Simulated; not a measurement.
`[OH][SnH]([OH])[Br]` + CH₄ → `[CH3][SnH]([OH])[OH]` + HBr  (formal exchange of groups at the Sn–Br bond)

Program: an electronic-structure code. Geometries: PBE0-D4/def2-TZVP. ΔE: electronic, gas phase. CCSD(T)/CBS is the MP2 limit (def2-TZVPP, def2-QZVPP) plus CCSD(T) − MP2 in def2-TZVPP, frozen cores. This one scheme is used for every species. Functionals use def2-TZVPP. Elements past krypton have def2 core potentials. For Br, Sn outer-core shells are correlated without core-valence functions, which leaves a few kJ/mol of doubt a bond. Scalar relativity is left out up to krypton. One conformer a species, not always the lowest.

`[OH][SnH]([OH])[Br]`:

Cartesian coordinates in Å:
```
O 0.040 0.555 1.582
Sn -0.423 -0.301 -0.106
O 1.174 -1.195 -0.756
Br -1.027 1.554 -1.627
H -0.089 1.507 1.558
H -1.643 -1.463 0.027
H 1.967 -0.658 -0.677
```

CH₄:

Z-matrix (Å, degrees):
```
C
H 1 1.090
H 1 1.090 2 109.5
H 1 1.090 2 109.5 3 -120.0
H 1 1.090 2 109.5 3 120.0
```

`[CH3][SnH]([OH])[OH]`:

Cartesian coordinates in Å:
```
C -0.463 0.985 1.161
Sn -0.084 -0.019 -0.667
O -0.820 -1.844 -0.667
O 1.875 -0.196 -0.697
H -0.222 2.044 1.062
H 0.168 0.548 1.935
H -1.511 0.875 1.437
H -0.667 0.629 -2.132
H -0.485 -2.386 0.051
H 2.210 -0.635 -1.482
```

HBr:

```xyz
2

Br   -0.700   -0.117   -0.036
H     0.700    0.117    0.036
```

```tsv
level	ΔE (kJ/mol)
BLYP	126.0
r2SCAN	130.8
LC-ωPBE	121.0
HF/def2-SVP	137.0
SCS-MP2/def2-TZVPP	119.1
CCSD/def2-TZVPP	116.4
CCSD(T)/def2-TZVPP	115.4
MP2/CBS(def2)	126.0
```

Problem. What does CCSD(T)/CBS give? (An estimate is asked.)

Solution. Computed: +122.9 kJ/mol. The listed levels differ from it by 3.1, 7.9, -1.9, 14.1, -3.8, -6.5, -7.5, 3.1 kJ/mol.

Problem. What do rigid-rotor, harmonic-oscillator terms from PBE0-D4/def2-TZVP frequencies (298.15 K, 1 bar) make of the CCSD(T)/CBS value? (Best estimate.)

Solution. The calculation gave: ΔZPE = -9.1 kJ/mol, ΔH = +113.9 kJ/mol, ΔS = 11 J/(mol·K), ΔG = +110.5 kJ/mol.

Largest T1 diagnostic among the species: 0.013.

Leaving LDA and LC-ωPBE aside and taking each functional with its dispersion term where it has one, the values, not all of them listed here, spread over 10.3 kJ/mol, from revPBE-D4 to BHLYP-D4. LDA lies −6.8 kJ/mol from PBE without D4. From BLYP to BHLYP (50 % exact exchange), in def2-TZVPP and without D4, ΔE moves by +5.6 kJ/mol. In def2-TZVPP, CCSD(T) changes the Hartree–Fock value by −25.0 kJ/mol (the triples alone add −1.0 kJ/mol) and MP2 changes it by −21.9 kJ/mol.

CCSD(T)/CBS has its own doubt, a few kJ/mol and more with outer-core shells, so smaller differences from it don't rank the levels.

Wall-clock times of runs on species here (2 to 10 atoms): revPBE-D4/def2-TZVPP single point (4 runs), 0.25 to 2.1 s each on 2 to 4 threads; BHLYP-D4/def2-TZVPP single point (4 runs), 0.25 to 3.8 s each on 2 to 4 threads; LC-wPBE/def2-TZVPP single point (2 runs), 0.55 to 3 s each on 2 threads; CCSD(T)/def2-TZVPP single point (4 runs), 0.55 s to 2.4 min each on 2 to 4 threads, plus one NVIDIA H100 GPU for one of the runs; MP2/def2-QZVPP single point (2 runs), 7.5 to 15 s each on 2 to 4 threads, plus one NVIDIA H100 GPU for one of the runs; PBE0-D4/def2-TZVP vibrational analysis (4 runs), 1.7 s to 1.7 min each on 2 to 4 threads, plus one NVIDIA H100 GPU for one of the runs. The processor was AMD EPYC 7R13 (where recorded). Some hosts and some GPUs were shared, and the program was a development build.
